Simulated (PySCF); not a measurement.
Two species compared at the same levels of theory.

First species: C5H5NO2Si.
Geometry (GFN2-xTB, Å), atoms numbered from 1 in this order:
```xyz
14
C5H5NO2Si angstrom
C     -2.288    0.016   -2.180
C     -1.759   -0.428   -1.196
Si    -0.953   -1.108    0.331
O     -1.919   -1.059    1.629
C      0.558   -0.010    0.599
C      1.725    0.185   -0.092
C      2.412    1.157    0.663
N      1.716    1.508    1.708
O      0.570    0.792    1.677
H     -2.750    0.407   -3.041
H     -0.603   -2.515    0.209
H     -2.115   -0.254    2.103
H      2.035   -0.292   -0.997
H      3.370    1.600    0.479
```

Second species: C5H5NO2Si.
SMILES: `[SiH2](O/C(C#N)=C\C#C)O`

Levels: CAM-B3LYP/def2-SVPD for dipole moment, HOMO energy, LUMO energy, HOMO–LUMO gap, static isotropic polarisability and electronic spatial extent ⟨r²⟩ about the centre of nuclear charge; TDDFT CAM-B3LYP/def2-SVPD for lowest singlet excitation; TDA CAM-B3LYP/def2-SVPD for lowest triplet excitation (Tamm–Dancoff); GFN2-xTB for rotational constant A and rotational constant C. Geometries: GFN2-xTB. Each species is one conformer at its optimised geometry, gas phase, non-relativistic unless stated; the electronic structure was computed with PySCF and density fitting.

Dipoles, sizes and rotational constants follow the conformer. The torsions of the flexible species, by atom-mapped SMILES:
- `[CH:1]#[C:2][Si@H:3]([OH:4])[c:5]1[cH:6][cH:7][n:8][o:9]1`: C2–Si3–C5–C6 -67°, H–O4–Si3–C2 -75°
- `[CH:1]#[C:2]/[CH:3]=[C:4](/[C:5]#[N:6])[O:7][SiH2:8][OH:9]`: C3–C4–O7–Si8 0°, C4–O7–Si8–O9 179°, H–O9–Si8–O7 180°

Values for the first species:

- Dipole moment: 2.73 D
- HOMO energy: -9.13 eV
- LUMO energy: 0.10 eV
- HOMO–LUMO gap: 9.23 eV
- Lowest singlet excitation: 5.91 eV
- Lowest triplet excitation (Tamm–Dancoff): 4.10 eV
- Static isotropic polarisability: 89.8 au
- Electronic spatial extent ⟨r²⟩ about the centre of nuclear charge: 1464 bohr²
- Rotational constant A: 2.496 GHz
- Rotational constant C: 0.776 GHz

(1) Estimate the same properties for the second species, and the change in each.

## Answers

(1) 
```
                                                         property       first      second  second less first
                                                    dipole moment      2.73 D      5.65 D            +2.92 D
                                                      HOMO energy    -9.13 eV    -8.50 eV           +0.63 eV
                                                      LUMO energy     0.10 eV    -1.07 eV           -1.17 eV
                                                    HOMO–LUMO gap     9.23 eV     7.43 eV           -1.80 eV
                                        lowest singlet excitation     5.91 eV     4.88 eV           -1.03 eV
                         lowest triplet excitation (Tamm–Dancoff)     4.10 eV     2.84 eV           -1.26 eV
                                  static isotropic polarisability     89.8 au     96.6 au            +6.8 au
electronic spatial extent ⟨r²⟩ about the centre of nuclear charge  1464 bohr²  1564 bohr²         +100 bohr²
                                            rotational constant A   2.496 GHz   1.533 GHz         -0.963 GHz
                                            rotational constant C   0.776 GHz   0.675 GHz         -0.101 GHz
```

On the first: The polarisability is 13.31 Å³ as a volume (1 au = 0.148185 Å³), or 1.25 au for each of the 72 electrons. The principal polarisabilities are 73.0, 87.3 and 109.1 au; their mean is the isotropic value.

On the second: The vertical singlet–triplet gap S1 − T1 is 2.04 eV (TDDFT singlet less Tamm–Dancoff triplet; S1: HOMO→LUMO, weight 0.93; T1: HOMO→LUMO, weight 0.94). A dipole of 5.65 D is allowed in Cs, and pure rotational transitions are dipole-allowed.

Run times: of two timed runs behind this (TDDFT CAM-B3LYP/def2-SVPD; inputs of 14 atoms), the shorter took 61 s of wall time and the longer 62 s, on one thread of Arm Neoverse V1 or Arm Neoverse V2. The hosts were shared with other jobs, which can slow a run.
